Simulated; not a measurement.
The structure below was handed to an optimiser as a first guess. WH3F3, start shape: octahedral, trans F/F, F/H, H/H.

```xyz
7

W     -0.0357     0.0000     0.0000
F     -0.0357     0.0000     2.1031
F     -0.0357     0.0000    -2.1031
F      2.0674     0.0000     0.0000
H     -0.0357     1.8534     0.0000
H     -1.8890     0.0000     0.0000
H     -0.0357    -1.8534     0.0000
```
Charge 0, spin multiplicity 1.

**Question.** Where does a relaxation with PBE0/def2-TZVP with def2 ECPs, restricted as run take it?

**Answer.** After 10 energy evaluations the energy has fallen by 127.4 kcal/mol and the intended bonds are there, in a shape that is six-coordinate with largest angles of 180° and 177°, trans F/F, F/H. The end point (C2v): first-order saddle, 100i cm⁻¹. The lowest imaginary mode moves mainly H7, H5, H6. The symmetry of the start probably held the run here.
Followed downhill from there, the structure relaxes by a further 0.59 kcal/mol and now the bonds are those of the previous point, in a shape that is six-coordinate with largest angles of 165° and 162°, trans F/F, F/H (now against before: sorted bond angles differing by up to 26°). The end point (Cs): minimum.

Final distances W1–F2 1.820 Å, W1–F3 1.820 Å, W1–F4 1.910 Å, W1–H5 1.697 Å, W1–H6 1.722 Å, W1–H7 1.666 Å; angles at W1 48, 64, 84, 84, 91, 91, 91, 91, 99, 99, 101, 113, 147, 162, 165°.

Spin–orbit coupling is left out, which matters for heavy atoms. Bonds are judged by distance (1.2 times the sum of covalent radii, 1.32 for bridging hydrogen, 1.5 where pieces are held stiffly; atoms across a flat four-ring of two O, N, S or halogen bridges, and doubly bridged s-block atoms, are not joined).
